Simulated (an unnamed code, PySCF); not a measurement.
This PySCF input computes a PBE0/def2-TZVPD energy:

```python
from pyscf import gto, scf, dft

mol = gto.M(
    atom='''
    Si   -0.00000000   -0.00000000   -1.07550838
    C     0.00000000    0.00000000    0.61639253
    C     0.00000000    0.00000000    1.89312701
    ''',
    basis='def2-tzvpd',
    charge=0,
    spin=0,
    verbose=4,
)

mf = dft.RKS(mol, xc='pbe0').density_fit(auxbasis='def2-universal-jkfit')
mf.grids.level = 3
mf.conv_tol = 1e-9
mf.max_cycle = 100
mf.max_memory = 1500
mf.kernel()
if not mf.converged:
    mf = mf.newton()
    mf.kernel(mf.make_rdm1())
mf.analyze()
```

Write the same calculation for the unnamed code and say what it gives.


Unnamed-code input:
```yaml
crystal:
  periodic: [false, false, false]
  atoms:
    - {symbol: Si, position_ang: [-0.00000000, -0.00000000, -1.07550838]}
    - {symbol: C, position_ang: [0.00000000, 0.00000000, 0.61639253]}
    - {symbol: C, position_ang: [0.00000000, 0.00000000, 1.89312701]}
basis:
  gaussian:
    orbitals: def2-TZVPD
hamiltonian:
  xc: {name: PBE0}
output: {forces: true}
```
It gives -365.33026 Eh, and PySCF -365.33028 Eh, a difference of 0.02 mEh, from the treatment of integrals and grids.
